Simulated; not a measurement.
Reactions of C₂HBF₂ (`C#CB(F)F`).

Computed with an electronic-structure code on PBE0-D4/def2-TZVP structures; ΔE is electronic, products minus reactants. CCSD(T)/CBS adds triple-zeta CCSD(T) − MP2 to the extrapolated MP2 energy (def2 sets, frozen cores). This one scheme is used for every species. Functionals use def2-TZVPP. B3LYP here is the variant with VWN-RPA as its local correlation; programs differ in this. Each species was taken in one conformer, which may not be the lowest.

```tsv
reaction	B3LYP-D4 (kcal/mol)	B2PLYP (kcal/mol)	PBE0-D4 (kcal/mol)	CCSD(T)/CBS(def2) (kcal/mol)
`C#CB(F)F` + `C[SiH3]` → `FB(F)C[SiH3]` + acetylene	6.0	6.2	5.2	4.6
`C#CB(F)F` + H–F → boron trifluoride + acetylene	-23.2	-24.0	-22.2	-22.8
`C#CB(F)F` + `CN[SiH2]F` → `C#CN(C)[SiH2]F` + `FBF`	18.7	20.1	18.5	20.8
`C#CB(F)F` + `BS` → `BSC#C` + `FBF`	30.0	29.3	23.7	28.1
`C#CB(F)F` + H₂O → `OB(F)F` + acetylene	-20.9	-21.4	-20.4	-20.6
`C#CB(F)F` + CH₃NH₂ → `CNB(F)F` + acetylene	-19.2	-18.9	-19.0	-19.3
```

Largest T1 diagnostic: 0.015, for `BS`.

Wall times of runs on species here: PBE0-D4/def2-TZVP vibrational analysis (13 runs), 0.8 s to 3.2 min each. They ran on 2 to 4 threads of various AMD EPYC, Arm Neoverse and Intel Xeon processors (where recorded). Some shared hosts; development build.
